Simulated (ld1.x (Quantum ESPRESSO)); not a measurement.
tantalum: PAW pseudisation with LDA (PZ), scalar-relativistic reference atom.

ld1.x (Quantum ESPRESSO) 7.5 input, shortened:

```
&input
   title='Ta', zed=73., rel=1, dft='PZ', iswitch=3,
   config='[Xe] 4f14 5d3 6s2 6p0'
 /
 &inputp
   pseudotype=3, lpaw=.true., tm=.true., lloc=-2, rcloc=1.50,
   nlcc=.true., new_core_ps=.true.,
   which_augfun='PSQ', rmatch_augfun=0.70
 /
8
5S  1  0   2.00   0.00  1.50  1.80  0.0
6S  2  0   2.00   0.00  1.50  1.80  0.0
5P  2  1   6.00   0.00  1.75  2.05  0.0
6P  3  1   0.00   0.00  1.75  2.05  0.0
5D  3  2   3.00   0.00  1.40  1.80  0.0
5D  3  2   0.00   0.40  1.40  1.80  0.0
4F  4  3  14.00   0.00  0.85  1.05  0.0
4F  4  3   0.00   2.30  0.85  1.05  0.0
 &test
   configts(1)='4f14 5s2 5p6 5d3 6s2 6p0'
 /
```

All-electron outer shells of the reference configuration (LDA (PZ), scalar-relativistic, ld1.x):

| shell | level (eV) | outermost node (bohr) | outermost maximum (bohr) |
| --- | --- | --- | --- |
| 4p | -400.21 | 0.24 | 0.45 |
| 4d | -222.00 | 0.22 | 0.46 |
| 5s | -73.19 | 0.54 | 0.98 |
| 5p | -39.56 | 0.58 | 1.13 |
| 4f | -24.93 | – | 0.44 |
| 6s | -5.62 | 1.32 | 2.74 |
| 5d | -3.79 | 0.65 | 1.58 |
| 6p | -1.48 | 1.59 | 3.89 |

(1) Is the overlap operator S = 1 + Σ q|β⟩⟨β| positive definite (Bessel basis up to 400 Ry)?

(2) Tests: 4f14 5s2 5p6 5d3 6s1 6p0; 4f14 5s2 5p6 5d3 6s0 6p0; 4f14 5s2 5p6 5d2 6s0 6p0; 4f14 5s1 5p6 5d3 6s2 6p0; 4f14 5s2 5p6 5d2 6s2 6p0; 4f14 5s2 5p6 5d2 6s2 6p1; 4f13 5s2 5p6 5d4 6s1 6p0. Which has the largest error in its energy relative to the reference configuration, and how large is it?

Answers

(1) No: its lowest eigenvalue is -0.010, in the p channel, so the generalised eigenproblem breaks down once the basis is large enough.

(2) 4f13 5s2 5p6 5d4 6s1 6p0, with -51 meV (all-electron minus pseudo) on +33.85 eV.

The ghost test of this file was not conclusive. Its overlap operator is not positive definite in a basis up to 400 Ry (lowest eigenvalue p -0.01), so the file is unfit for use: the generalised eigenproblem breaks down once the basis is large enough, and its test numbers describe a broken file.

Timing: the calculation behind this took 3.5 s of wall time on one thread (processor not recorded).
